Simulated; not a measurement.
Reactions of FH$_{5}$N$_{2}$Si, SMILES `N[SiH](N)F`.

Program: an electronic-structure code. Geometries: PBE0-D4/def2-TZVP. ΔE: electronic, gas phase. CCSD(T)/CBS is the MP2 limit (def2-TZVPP, def2-QZVPP) plus CCSD(T) − MP2 in def2-TZVPP, frozen cores. This one scheme is used for every species, atoms too. DFT in def2-TZVPP. Open shells (•) are unrestricted, without spin–orbit coupling. Spin–orbit coupling would lower the free atoms: a little for Cl, F. One conformer a species, not always the lowest.

| reaction | PBE0-D4 (kJ/mol) | ωB97M-V (kJ/mol) | PBE-D4 (kJ/mol) | CCSD(T)/CBS(def2) (kJ/mol) |
| --- | --- | --- | --- | --- |
| `N[SiH](N)F` + `N[SiH2]O[SiH3]` → `N[SiH2]O[SiH](N)F` + `N[SiH3]` | -3 | -2 | -3 | -1 |
| `N[SiH](N)F` + `N[SiH2]N` → `N[SiH2]N[SiH](N)F` + NH₃ | -13 | -12 | -14 | -12 |
| `N[SiH](N)F` + H₂O → `N[SiH](O)F` + NH₃ | -41 | -44 | -41 | -42 |
| `N[SiH](N)F` + H• → `[NH][SiH](N)F`• + H₂ | 56 | 52 | 51 | 53 |
| `N[SiH](N)F` + H₂O → `N[SiH](N)O` + H–F | 48 | 50 | 47 | 49 |
| `N[SiH](N)F` + Cl• → `[NH][SiH](N)F`• + HCl | 54 | 58 | 44 | 63 |
| `N[SiH](N)F` + F• → `[NH][SiH](N)F`• + H–F | -77 | -74 | -101 | -82 |
| `N[SiH](N)F` + `CNC(N)=S` → `CN[SiH](N)F` + `NC(N)=S` | 17 | 17 | 16 | 18 |
| `N[SiH](N)F` + `C=C(F)CS` → `N[SiH](N)S` + `C=C(F)CF` | 122 | 130 | 118 | 136 |

Largest T1 diagnostic: 0.016, for `NC(N)=S`.

Wall times of runs on species here (2 to 14 atoms): PBE-D4/def2-TZVPP single point (20 runs), 0.1 to 6.5 s each on 2 to 4 threads, plus one NVIDIA H100 GPU for 2 of the runs; PBE0-D4/def2-TZVP vibrational analysis (17 runs), 0.15 s to 3.8 min each on 2 to 4 threads. They ran on various AMD EPYC, Arm Neoverse and Intel Xeon processors (where recorded). Some hosts and some GPUs were shared, and the program was a development build.
